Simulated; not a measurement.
`BS[SiH2]BC` + `CCO[SiH3]` → `B[SiH2]OCC` + `CB[SiH2]S`  (formal exchange of groups at a B–S bond)

Isolated molecules relaxed with PBE0-D4/def2-TZVP; ΔE leaves out vibrations. CCSD(T)/CBS is the MP2 limit (def2-TZVPP, def2-QZVPP) plus CCSD(T) − MP2 in def2-TZVPP, frozen cores. DFT in def2-TZVPP. B3LYP here is the variant with VWN-RPA as its local correlation; programs differ in this. One conformer a species, not always the lowest.

`BS[SiH2]BC`:

Z-matrix (Å, degrees):
```
Si
S 1 2.180
B 1 2.008 2 100.3
H 1 1.487 2 105.5 3 120.2
H 1 1.487 2 108.4 3 -123.4
B 2 1.772 1 101.0 3 73.7
C 3 1.549 1 124.1 2 -98.7
H 3 1.200 1 116.4 2 79.1
H 6 1.193 2 116.7 1 -179.2
H 6 1.194 2 121.7 1 1.2
H 7 1.091 3 116.3 1 15.9
H 7 1.092 3 114.5 1 146.4
H 7 1.105 3 102.9 1 -99.8
```

`CCO[SiH3]`:

```xyz
12

C    -0.242   -1.899   -0.206
C     0.021   -0.450   -0.531
O    -0.059    0.318    0.655
Si    0.174    1.943    0.666
H    -1.235   -2.019    0.230
H    -0.184   -2.508   -1.112
H     0.495   -2.270    0.509
H    -0.714   -0.085   -1.262
H     1.016   -0.336   -0.983
H    -0.819    2.630   -0.208
H     1.536    2.290    0.171
H     0.011    2.385    2.071
```

`B[SiH2]OCC`:

Z-matrix (Å, degrees):
```
Si
O 1 1.649
B 1 2.006 2 115.9
H 1 1.487 2 105.4 3 122.9
H 1 1.501 2 110.2 3 -120.5
C 2 1.413 1 122.1 3 60.4
H 3 1.197 1 124.4 2 -8.9
H 3 1.198 1 118.7 2 172.3
C 6 1.508 2 109.4 1 -174.0
H 6 1.099 2 109.7 1 64.9
H 6 1.099 2 110.1 1 -52.9
H 9 1.093 6 110.4 2 -179.5
H 9 1.092 6 110.5 2 60.4
H 9 1.092 6 110.4 2 -59.4
```

`CB[SiH2]S`:

Cartesian coordinates in Å:
```
C 1.625 0.676 -0.402
B 0.394 0.838 0.522
Si -1.221 -0.369 0.482
S -0.897 -1.898 -0.991
H 2.557 1.068 0.009
H 1.379 1.335 -1.256
H 1.782 -0.317 -0.825
H 0.345 1.770 1.277
H -2.457 0.403 0.161
H -1.438 -0.982 1.825
H -2.070 -2.525 -0.801
```

CCSD(T)/CBS gives +120.4 kJ/mol.

(1) Another level gave +120.7 kJ/mol. Which?
A. B3LYP-D4/def2-TZVPP
B. ωB97X-V/def2-TZVPP
C. HF/def2-TZVPP
D. MP2/def2-TZVPP

Largest T1 diagnostic among the species: 0.014.

Results:

(1) A. B3LYP-D4 120.7, MP2/def2-TZVPP 131.1, ωB97X-V 114.7, HF/def2-TZVPP 110.4 kJ/mol.

In def2-TZVPP, CCSD(T) changes the Hartree–Fock value by +10.6 kJ/mol (the triples alone add +4.5 kJ/mol) and MP2 changes it by +20.7 kJ/mol.

CCSD(T)/CBS has its own doubt, a few kJ/mol and more with outer-core shells, so smaller differences from it don't rank the levels.

Wall times of runs on species here (11 to 14 atoms): PBE0-D4/def2-TZVPP single point (4 runs), 2.4 to 6.5 s each; B3LYP-D4/def2-TZVPP single point (4 runs), 3.8 to 11 s each; wB97X-V/def2-TZVPP single point (4 runs), 7 to 17 s each; PBE0-D4/def2-TZVP relaxation (4 runs), 17 s to 2 min each; PBE0-D4/def2-TZVP vibrational analysis (3 runs), 2 to 3.8 min each; CCSD(T)/def2-TZVPP single point (4 runs), 1.8 to 6 min each. They ran on 2 to 4 threads of various Arm Neoverse processors (where recorded). Some hosts were shared, so the times are rough. The program was a development build.
